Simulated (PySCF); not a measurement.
**Removal energies of At⁵⁷⁺ from EOM-IP-GCCSD**

Reference: closed-shell At⁵⁷⁺, [Ar] 3d10; one electron is removed. Calculated with PySCF 2.14, two-component X2C-1e with screened spin-orbit coupling, an even-tempered Gaussian basis (17 s from 5.9 bohr⁻², ratio 2.6; 15 p from 7.7 bohr⁻², ratio 2.6; 10 d from 7.7 bohr⁻², ratio 2.6; 5 f from 7.9 bohr⁻², ratio 2.8); frozen [Ar]; the 96 highest virtual spinors dropped; of the others 70 kept and the rest restored at second order. No Breit or QED terms. Binding energies in eV.

```tsv
level	Koopmans	second order	EOM-CCSD
3d3/2	6116.5	6115.7	6115.8
3d5/2	5983.4	5982.9	5983.0
```

For comparison, the ionisation energy of At⁵⁷⁺ is 5976 ± 6 eV (theoretical estimate listed by NIST; NIST Atomic Spectra Database, ionization energies).

The PySCF run behind this needed 2.7 s of wall time on one thread of Arm Neoverse V2. The host was shared with other jobs, which can slow a run. Work shared with other runs, such as the integrals, isn't counted.
